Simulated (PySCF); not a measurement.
Isomers of C2H14SSi4, one GFN2-xTB conformer each. Single-point energies are computed at PBE0/pcSseg-1 (PySCF, gas phase, no added dispersion term), electronic only.

Problem. Rank them by PBE0/pcSseg-1 energy, lowest first (kJ/mol).
A. `[CH3:1][Si@H:2]([SiH3:3])[CH2:4][SiH2:5][S:6][SiH3:7]` with C1–Si2–C4–Si5 -179°, Si2–C4–Si5–S6 54°, C4–Si5–S6–Si7 55°
B. `[SiH3:1][CH2:2][C@H:3]([SiH3:4])[SiH2:5][S:6][SiH3:7]` with Si1–C2–C3–Si4 -163°, C2–C3–Si5–S6 -177°, C3–Si5–S6–Si7 179°
C. `[SiH3:1][CH2:2][S:3][SiH2:4][CH:5]([SiH3:6])[SiH3:7]` with Si1–C2–S3–Si4 -174°, C2–S3–Si4–C5 -179°, S3–Si4–C5–Si6 -168°
D. `[CH3:1][S:2][SiH2:3][Si@H:4]([CH3:5])[SiH2:6][SiH3:7]` with C1–S2–Si3–Si4 172°, S2–Si3–Si4–C5 55°, Si3–Si4–Si6–Si7 55°
E. `[CH3:1][CH2:2][S:3][SiH2:4][SiH2:5][SiH2:6][SiH3:7]` with C1–C2–S3–Si4 67°, C2–S3–Si4–Si5 -84°, S3–Si4–Si5–Si6 -15°, Si4–Si5–Si6–Si7 -128°

Solution. A (0.0), B (77.2), D (85.1), C (117.5), E (121.8).

As drawn, the lowest has an Si–C bond, which the highest lacks. Neighbours about 10 kJ/mol apart or less ([SiH3]C[C@H]([SiH3])[SiH2]S[SiH3] and CS[SiH2][Si@H](C)[SiH2][SiH3]; [SiH3]CS[SiH2]C([SiH3])[SiH3] and CCS[SiH2][SiH2][SiH2][SiH3]) can change places with a better method, another conformer or zero-point energy. GFN2-xTB itself gives, in the same order: 34.8, 0.0, 173.3, 103.3, 149.3. GFN2-xTB puts [SiH3]C[C@H]([SiH3])[SiH2]S[SiH3] lowest instead; measured from each level's own lowest isomer, the values differ by up to 88.2 kJ/mol (CS[SiH2][Si@H](C)[SiH2][SiH3]: 173.3 against 85.1).

Problem. Which frontier levels, dipoles and rotational constants go with these structures?

Solution. 
| SMILES | HOMO (eV, PBE0/pcSseg-1) | LUMO (eV) | dipole (D) | A, B, C (MHz) |
| --- | --- | --- | --- | --- |
| C[Si@H]([SiH3])C[SiH2]S[SiH3] | -7.22 | -0.08 | 2.61 | 1402, 524.0, 461.8 |
| [SiH3]C[C@H]([SiH3])[SiH2]S[SiH3] | -7.25 | -0.17 | 1.23 | 1395, 489.0, 382.6 |
| CS[SiH2][Si@H](C)[SiH2][SiH3] | -6.71 | -0.62 | 1.00 | 1104, 627.7, 478.3 |
| [SiH3]CS[SiH2]C([SiH3])[SiH3] | -6.86 | -0.29 | 1.08 | 2349, 372.4, 334.6 |
| CCS[SiH2][SiH2][SiH2][SiH3] | -6.66 | -1.01 | 1.66 | 1564, 441.7, 406.0 |

Time and hardware: 5 timed runs behind this (PBE0/pcSseg-1 NMR shielding; inputs of 21 atoms) took 45 s to 1.9 min of wall time each (median 58 s), on one thread of Arm Neoverse N1 or Arm Neoverse V2. The hosts were shared with other jobs.
